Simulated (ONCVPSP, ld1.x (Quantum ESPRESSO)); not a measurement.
## Hardness and transferability of assorted potentials

Generated with ld1.x 7.5 (TM, RRKJ, ultrasoft, PAW), atompaw 4.2 or ONCVPSP 4.0.1. The cutoff is in Ry: for ld1.x and atompaw files where the sum of valence levels is converged to 10 mRy in a Bessel basis, for ONCV files where the hardest occupied wave has 1 mHa per electron of residual kinetic energy. The error is the largest all-electron minus pseudo excitation energy over each file’s own test configurations (ionisations up to +4, promotions, holes and added fractions of an electron), all of which were solved. The labels leave out finer settings (local radius, basis sizes, second energies), which also bear on the numbers. Spin-polarised tests are not counted. The rows are a selection from randomly drawn settings: files with unsolved tests, undetermined cutoffs or missed reference levels are left out.

A true bound ghost makes a file unfit for plane-wave use even where its test errors are small: the radial tests pick states by their node count and pass the ghost by.

```tsv
element	potential	cutoff (Ry)	largest error (meV)	bound ghosts
V	ONCV, BLYP, scalar-relativistic, rc 1.00/1.50/1.30 (spd), local smoothed, core correction no, reference 3s2 3p6 3d3, qcut 8.5/11.5/10.5, projectors 2/2/3	92	+22	none
Nb	ONCV, LDA (Perdew-Wang 92), scalar-relativistic, rc 1.95/1.95/2.75 (spd), local p, core correction no, reference 4s2 4p6 4d4.5 5s0.5, qcut 5.6/6.5/4.6, projectors 3/0/1	22	-170	none
In	RRKJ, PW91, scalar-relativistic, rc 2.15/2.20/1.10/2.30 (spdf), local s, core correction yes, reference 4d10 5s2 5p1	140	-314	none
Os	ONCV, PBE, scalar-relativistic, rc 2.45/2.60/2.45 (spd), local s, core correction no, reference 5d6 6s1.5, qcut 2.2/2.7/6.6, projectors 0/2/3	29	+39	none
Fr	ONCV, PBEsol, scalar-relativistic, rc 2.40/3.10/3.40/2.50 (spdf), local smoothed, core correction yes, reference 6s2 6p6 7s1, qcut 4.2/4.9/3.4/4.9, projectors 2/2/1/1	14	-20	none
Ra	TM, Wu–Cohen, scalar-relativistic, rc 3.90/4.20/4.20 (spd), local p, core correction yes, reference 6d0 7s2 7p0	6	-76	s
U	ONCV, LDA (Perdew-Zunger), scalar-relativistic, rc 2.50/1.70/2.90/2.05 (spdf), local smoothed, core correction yes, reference 5f3 6s2 6p6 6d1, qcut 4.6/4.9/3.7/7.7, projectors 2/1/2/3	51	+173	none
```

Problem. Fill in the row for Pt: ONCV, PBE, scalar-relativistic, rc 0.95/1.90/1.60/0.65 (spdf), local smoothed, core correction no, reference 4f14 5s2 5p6 5d8, qcut 5.7/7.2/6.6/27.1, projectors 2/2/1/2.

Solution. cutoff 656 Ry, largest error +153 meV, bound ghosts: s, p, d.

Cost: 8 timed runs behind this took 4.7 to 10 s of wall time each (median 6.1 s), on one thread (processor not recorded).
